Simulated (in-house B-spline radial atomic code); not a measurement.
Ra⁺. Computed with a B-spline radial atomic code. Model: non-relativistic spherical atom: semilocal Troullier-Martins pseudo-atom, one channel per l, against all electrons, high spin, G0W0 and RPA with empty states to l = 8, local potential for every l without a channel, a model core (radius 0 = none) keeps its share of the functional.

The core holds an angular momentum without a channel of its own, so the local potential lets valence electrons into it.

Without relativity these are model numbers for so heavy an element.

What the tables leave out is listed at the end.

The pseudopotential gives back the lowest level of each angular momentum of its own functional in the configuration it was made in; a second state of the same l is only approximately right. Exact exchange, RPA and GW see the smooth pseudo-orbitals and miss the exchange with the core, for which the functional's share stands in. The column with an uncorrelated core keeps all orbitals and exact exchange, and so separates missing core correlation from pseudisation. Only the three outermost levels and the lowest empty one were computed. RPA here is direct RPA, with no exchange kernel, and its energies carry an (l + 1/2)⁻⁴ tail. A hybrid on a potential with a model core restores only its own semilocal share of the core's exchange.

Command:
```bash
python run_psgw.py task.json out
```
Settings (lengths in bohr, energies in hartree):
```
Z                      88
electrons              87
configuration          [Rn] 7s1
generated_in           [Rn] 7s2
functional             pbe,pbe
core_shells            13
radius_factor          1
core_correction        True
ion_configuration      [Xe] 4f14 5d10 6s2 6p6
```

Cost of the run: 50 s on 1 thread of AMD EPYC 7R43 64-Core Processor (Zen 3), with other jobs on the host.

Given: made with PBE; model core radius 1.413 bohr; local radius 1.863 bohr; mean-field start PBE0.

Valence shells of the generating configuration: 6s, 6p, 7s.

Channel: s 1.721, p 1.909, d 2.67 (radii in bohr).

Computed: largest level miss in the spin-unpolarised generating configuration 0.037 eV; valence RPA correlation energy all-electron orbitals -0.35327 hartree; valence RPA correlation energy pseudo -0.3934 hartree; all-electron RPA polarisability, core included 90.783 bohr³; ionisation by mean-field all-electron 9.1617 eV; ionisation by mean-field pseudo minus all 0.028 eV; ionisation by RPA all-electron 9.5626 eV.

| level | occupied | mean-field all-electron (eV) | mean-field pseudo minus all (eV) | G0W0 all-electron (eV) | G0W0 uncorrelated core minus all (eV) | G0W0 pseudo minus all (eV) | exchange self-energy all-electron (eV) | exchange self-energy pseudo (eV) |
| --- | --- | --- | --- | --- | --- | --- | --- | --- |
| 7s up | 1 | -7.6662 | -0.022 | -9.5838 | 0.095 | -0.003 | -6.6477 | -5.9261 |
| 6p down | ? | ? | ? | ? | ? | ? | ? | ? |
| 6p up | 1 | -23.863 | 0.059 | -26.947 | 0.321 | 0.184 | -21.507 | -17.029 |
| 6d up (empty) | 0 | -6.6156 | -0.148 | -4.7305 | 0.073 | -0.221 | -4.9226 | -3.6571 |

Task: What belongs in the row 6p down?

Result: occupied: 1; mean-field all-electron (eV): -23.751; mean-field pseudo minus all (eV): 0.062; G0W0 all-electron (eV): -26.882; G0W0 uncorrelated core minus all (eV): 0.358; G0W0 pseudo minus all (eV): 0.215; exchange self-energy all-electron (eV): -21.466; exchange self-energy pseudo (eV): -16.943.

Task: What is the pseudo-atom RPA polarisability?

Result: 90.661 bohr³.

Task: What is the ionisation by RPA pseudo minus all?

Result: 0.023 eV.

Among the listed levels the largest G0W0 shift of the pseudo-atom is -0.22 eV, for 6d up (empty) on the PBE0 start, while leaving the core uncorrelated moves that level by +0.07 eV. So pseudisation and the lost core exchange, not the missing core correlation, make the error. Not in the tables (levels of low weight, unsolved or above zero; the highest and the empty levels are kept at any weight): the PBE start was refused, since an empty level lay at or below an occupied one; no Hartree-Fock pseudo-atom is run with a model core.
